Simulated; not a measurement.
Reaction (ligand exchange at the In–C bond): `C[CH2][In]([OH])[OH]` + H₂S → `[OH][In]([OH])[SH]` + `CC`

Isolated molecules relaxed with PBE0-D4/def2-TZVP; ΔE leaves out vibrations. CCSD(T)/CBS adds triple-zeta CCSD(T) − MP2 to the extrapolated MP2 energy (def2 sets, frozen cores). This one scheme is used for every species. Functionals use def2-TZVPP. B3LYP here is the variant with VWN-RPA as its local correlation; programs differ in this. def2 core potentials past Kr. For In outer-core shells are correlated without core-valence functions, which leaves a few kJ/mol of doubt a bond. Each species was taken in one conformer, which may not be the lowest.

```csv
level,ΔE (kJ/mol)
B3LYP-D4,-109.1
CAM-B3LYP-D4,-109.0
ωB97X-V,-109.8
r2SCAN,-113.4
CAM-B3LYP,-110.4
RPA@PBE/def2-TZVPP,-100.1
SCS-MP2/def2-TZVPP,-106.6
HF/CBS(def2),-126.3
```

**Question.** What does CCSD(T)/CBS give? (Best estimate.)

**Answer.** Computed: -105.3 kJ/mol. The listed levels differ from it by -3.8, -3.7, -4.5, -8.1, -5.1, 5.2, -1.3, -21.0 kJ/mol.

Largest T1 diagnostic among the species: 0.016.

In def2-TZVPP, CCSD(T) changes the Hartree–Fock value by +22.1 kJ/mol (the triples alone add +1.2 kJ/mol) and MP2 changes it by +21.5 kJ/mol. From BLYP to BHLYP (50 % exact exchange), in def2-TZVPP and without D4, ΔE moves by −9.7 kJ/mol.

CCSD(T)/CBS has its own doubt, a few kJ/mol and more with outer-core shells, so smaller differences from it don't rank the levels.

Wall times of runs on species here (3 to 12 atoms): PBE0-D4/def2-TZVPP single point (4 runs), 0.25 to 3.8 s each; B3LYP-D4/def2-TZVPP single point (4 runs), 0.25 to 6.5 s each; PBE0-D4/def2-TZVP relaxation (4 runs), 0.6 to 33 s each; PBE0-D4/def2-TZVP vibrational analysis (4 runs), 2.9 s to 3.6 min each. They ran on 2 to 4 threads of Arm Neoverse V1 or Arm Neoverse V2 (where recorded). Some hosts were shared with other jobs. The program was a development build.
